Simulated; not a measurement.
Problem. Isoelectronic series with 13 electrons, each ion in its NIST ground configuration. All-electron calculation, Dirac Kohn-Sham, PBE, spin-unpolarised, spherical densities, finite nucleus; open shells fill j = l - 1/2 first; Fermi nuclear charge, rms radius of each element as measured or else 0.836 A^(1/3) + 0.57 fm. Program: a radial shooting solver on a logarithmic mesh with Libxc functionals. Total energies (hartree) and mean radii <r> (bohr):

ion,configuration,E (hartree),3p1/2,3s1/2,2p3/2
Al,[Ne] 3s2 3p1,-242.68517,3.443,2.543,0.6042
Ar5+,[Ne] 3s2 3p1,-521.20549,1.280,1.219,0.3746
V10+,[Ne] 3s2 3p1,-910.48525,0.8271,0.8245,0.2719
Ni15+,[Ne] 3s2 3p1,-1411.81681,0.6140,0.6250,0.2133
As20+,[Ne] 3s2 3p1,-2027.11681,0.4881,0.5031,0.1755
Sr25+,[Ne] 3s2 3p1,-2758.83970,0.4045,0.4203,0.1490
Tc30+,[Ne] 3s2 3p1,-3610.00593,0.3447,0.3603,0.1293
Cd35+,[Ne] 3s2 3p1,-4584.27316,0.2995,0.3146,0.1142
I40+,[Ne] 3s2 3p1,-5686.03070,0.2642,0.2785,0.1022
Ce45+,[Ne] 3s2 3p1,-6920.5117,0.2357,0.2492,0.09238
Eu50+,[Ne] 3s2 3p1,-8293.9215,0.2121,0.2250,0.08423
Ta60+,[Ne] 3s2 3p1,-11488.8377,0.1752,0.1867,0.07146
Pt65+,[Ne] 3s2 3p1,-13329.9768,0.1604,0.1714,0.06635
Bi70+,[Ne] 3s2 3p1,-15350.1031,0.1474,0.1578,0.06187
Ra75+,[Ne] 3s2 3p1,-17564.8020,0.1357,0.1456,0.05792

Estimate the row of Er55+ ([Ne] 3s2 3p1).

Solution. E (hartree) -9813.7283; 3p1/2 0.1923; 3s1/2 0.2044; 2p3/2 0.07735.

Time and hardware: 16 timed runs behind this needed 0.07 to 0.1 s of wall time each (median 0.07 s), on one thread (processor not recorded).
